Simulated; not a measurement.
Reactions of `OC[SiH](F)CF`.

Calculated with an electronic-structure code (gas phase, PBE0-D4/def2-TZVP geometries, no zero-point term in ΔE). CBS: MP2 limit from def2 TZ/QZ plus the TZ coupled-cluster correction, frozen cores. This one scheme is used for every species. Triplets are unrestricted, without spin–orbit coupling. One conformer a species, not always the lowest.

(1) Order these by ΔE at CCSD(T)/CBS, lowest first. (Estimate.)
A. `OC[SiH](F)CF` → `[CH2]` (triplet) + `OC[SiH](F)F`
B. `OC[SiH](F)CF` → `[CH]F` + `OC[SiH2]F`
C. `OC[SiH](F)CF` + H₂S → `OC[SiH](F)S` + `CF`
D. `OC[SiH](F)CF` + CH₄ → `C[SiH](F)CO` + `CF`
E. `OC[SiH](F)CF` + `C=COCC` → `C[SiH](F)CF` + `C=COCCO`
F. `OC[SiH](F)CF` + H₂ → `FC[SiH2]F` + CH₃OH
G. `OC[SiH](F)CF` + `S[SiH2]S` → `OCS[SiH2]S` + `FC[SiH2]F`
H. `OC[SiH](F)CF` + H–F → `FC[SiH](F)F` + CH₃OH

Largest T1 diagnostic: 0.018, for `[CH]F`.

## Answers

(1) H (-1.66 eV), C (-0.90 eV), E (-0.39 eV), F (-0.28 eV), D (-0.19 eV), G (+0.22 eV), A (+2.19 eV), B (+3.98 eV).

Wall times of runs on species here: PBE0-D4/def2-TZVP relaxation (20 runs), 0.15 to 42 s each. They ran on 2 to 4 threads of various AMD EPYC, Arm Neoverse and Intel Xeon processors (where recorded), plus one NVIDIA H100 GPU for one of the runs. Some shared hosts and GPUs; development build.
